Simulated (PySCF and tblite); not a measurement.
4 regioisomers of C7H10O:

```json
{"isomer": "A", "SMILES": "[OH:1][C@@H:2]1[C@H:3]2[CH:4]=[CH:5][C@@H:6]1[CH2:7][CH2:8]2"}
{"isomer": "B", "SMILES": "[OH:1][C@:2]12[CH:3]=[CH:4][C@H:5]([CH2:6][CH2:7]1)[CH2:8]2"}
{"isomer": "C", "SMILES": "[OH:1][C@@H:2]1[CH2:3][C@H:4]2[CH:5]=[CH:6][C@@H:7]1[CH2:8]2"}
{"isomer": "D", "SMILES": "[OH:1][C:2]1=[CH:3][C@H:4]2[CH2:5][CH2:6][C@@H:7]1[CH2:8]2"}
```

Computed spectrum of one of them (conformer average at 298.15 K; GFN2-xTB geometries, energies HSE06/pcSseg-1 (IEF-PCM, water) (D3(BJ) added where defined), GIAO shieldings HSE06/pcSseg-1 (IEF-PCM, water); references on GFN2-xTB geometries), in ppm: ¹H (against TMS): 4.92 (1H), 2.71 (1H), 2.60 (1H), 1.91 (1H), 1.85 (1H), 1.46 (1H), 1.35 (1H), 1.24 (1H), 1.09 (1H). ¹³C (against TMS): 175.0 (1C), 105.2 (1C), 52.6 (1C), 49.1 (1C), 44.7 (1C), 31.4 (1C), 28.0 (1C). Of the H, only those on carbon are given.

(1) Which isomer is it?

H on N, O and S are left out: they exchange, and hydrogen bonds move them by several ppm. Shifts are unscaled: against experiment ¹³C can be off by 15 ppm or more and ¹H by 0.8 ppm. The search found a single conformer for at least one isomer; other rotamers may be missing.

Answers

(1) D. Signals are matched in order of shift, without assignment. After a straight-line scaling (slope 0.85 to 1.15) of computed carbon shifts, the largest errors are A 43.8 ppm (at 105.2), B 41.5 ppm (at 105.2), C 39.9 ppm (at 105.2), D 0.9 ppm (at 44.7). Assigned: ¹H (against TMS): 4.92 (H3, 1H), 2.71 (H4, 1H), 2.60 (H7, 1H), 1.91 (H5a, 1H), 1.85 (H6a, 1H), 1.46 (H8a, 1H), 1.35 (H6b, 1H), 1.24 (H5b, 1H), 1.09 (H8b, 1H). ¹³C (against TMS): 175.0 (C2), 105.2 (C3), 52.6 (C8), 49.1 (C7), 44.7 (C4), 31.4 (C5), 28.0 (C6). For comparison, at another level (GFN2-xTB geometries, energies B3LYP/def2-SVP (IEF-PCM, dichloromethane) (D3(BJ) added where defined), GIAO shieldings wB97X-D/pcSseg-1 (IEF-PCM, dichloromethane)) the isomers give: A: ¹H (against TMS): 6.37 (H4/H5, 2H), 3.68 (H2, 1H), 2.47 (H3/H6, 2H), 1.98 (H7a/H8a, 2H), 1.05 (H7b/H8b, 2H). ¹³C (against TMS): 145.4 (C4/C5), 88.5 (C2), 49.7 (C3/C6), 24.9 (C7/C8). B: ¹H (against TMS): 6.56 (H4, 1H), 6.48 (H3, 1H), 2.60 (H5, 1H), 2.03 (H6a, 1H), 1.87 (H7a, 1H), 1.40 (H7b, 1H), 1.39 (H8a, 1H), 1.37 (H8b, 1H), 1.25 (H6b, 1H). ¹³C (against TMS): 150.3 (C3), 146.9 (C4), 91.2 (C2), 60.6 (C8), 42.7 (C5), 33.7 (C7), 30.5 (C6). C: ¹H (against TMS): 6.66 (H5, 1H), 6.44 (H6, 1H), 4.10 (H2, 1H), 2.72 (H4, 1H), 2.59 (H7, 1H), 1.74 (H8a, 1H), 1.68 (H3a, 1H), 1.54 (H8b, 1H), 1.39 (H3b, 1H). ¹³C (against TMS): 152.1 (C5), 144.8 (C6), 77.4 (C2), 54.2 (C7), 50.1 (C8), 44.0 (C4), 40.6 (C3). D: ¹H (against TMS): 4.94 (H3, 1H), 2.64 (H4, 1H), 2.53 (H7, 1H), 1.82 (H5a, 1H), 1.78 (H6a, 1H), 1.46 (H8a, 1H), 1.37 (H6b, 1H), 1.26 (H5b, 1H), 1.06 (H8b, 1H). ¹³C (against TMS): 176.1 (C2), 105.9 (C3), 52.1 (C8), 48.2 (C7), 43.4 (C4), 31.5 (C5), 28.1 (C6). H not on carbon is left out.

Time and hardware: the calculation behind this (18 atoms in its input) needed 8.9 min (wall time) on one thread of Arm Neoverse V1, with a peak memory of 1.2 GiB. The host was shared with other jobs.
